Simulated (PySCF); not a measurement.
Problem. Give a GFN2-xTB geometry of `FC(F)(F)CC[C+]1CCCC1`. (Charge +1.)

Solution. 
```xyz
23
C8H12F3 angstrom
F      4.3079   -1.0074    0.4109
C      3.4269   -0.0636    0.1119
F      3.6036    0.9563    0.9630
F      3.7101    0.3999   -1.1119
C      1.9903   -0.5830    0.1795
C      1.0264    0.5561   -0.1511
C     -0.3919    0.2525   -0.1108
C     -0.9779   -0.9888    0.3613
C     -2.4802   -0.8921    0.0682
C     -2.7397    0.6157    0.0590
C     -1.4347    1.1839   -0.5149
H      1.9092   -1.4020   -0.5386
H      1.8360   -0.9723    1.1879
H      1.2815    0.9916   -1.1292
H      1.2056    1.3945    0.5437
H     -0.8034   -1.0223    1.4488
H     -0.4857   -1.8887   -0.0173
H     -2.6904   -1.3206   -0.9123
H     -3.0860   -1.4171    0.8012
H     -3.6096    0.8867   -0.5320
H     -2.8875    0.9888    1.0728
H     -1.4816    1.1256   -1.6148
H     -1.2336    2.2332   -0.2924
```

Any rigid rotation of these coordinates is as good. Atoms count from 1 in this order. The 5-membered ring C7–C8–C9–C10–C11 has internal angles of 102.9° to 110.4° (sum 528°, against 540° for a flat polygon); it is puckered, 0.15 Å rms from its mean plane, widest ring torsion 34°. C7 (formal carbocation centre) is planar (angles 125.6°, 124.0° and 110.4°, sum 360.0°, 0.01 Å off the plane of its three neighbours). The 8 C–C bonds span 1.451 Å (C6–C7, drawn single) to 1.535 Å (C10–C11, drawn single), a spread of 0.084 Å. Of the pairs four or more bonds apart, F3···H15 is among the closest relative to their van der Waals radii: 2.47 Å, 93 % of the sum of Bondi's values.

Bonds between heavy atoms (Å): F1–C2 1.325, C2–F3 1.340, C2–F4 1.339, C2–C5 1.529, C5–C6 1.528, C6–C7 1.451, C7–C8 1.452, C8–C9 1.534, C9–C10 1.530, C10–C11 1.535, C7–C11 1.455.

Structure optimised with GFN2-xTB, isolated species.

Point group: C1 (no symmetry element, even within 0.4 Å). No GFN2-xTB frequencies stand behind this structure, so it isn't proved a minimum. Torsions: C2–C5–C6–C7 -179°, C5–C6–C7–C8 7°, C6–C7–C8–C9 -174°, C7–C8–C9–C10 -26°, C8–C9–C10–C11 34°, C9–C10–C11–C7 -30°.

One conformer stands for the species.

The numbers are calculated, not measured.

The PBE0/pcSseg-1 NMR shielding run behind this (23 atoms in its input) took 64 s of wall time on one thread (processor not recorded).
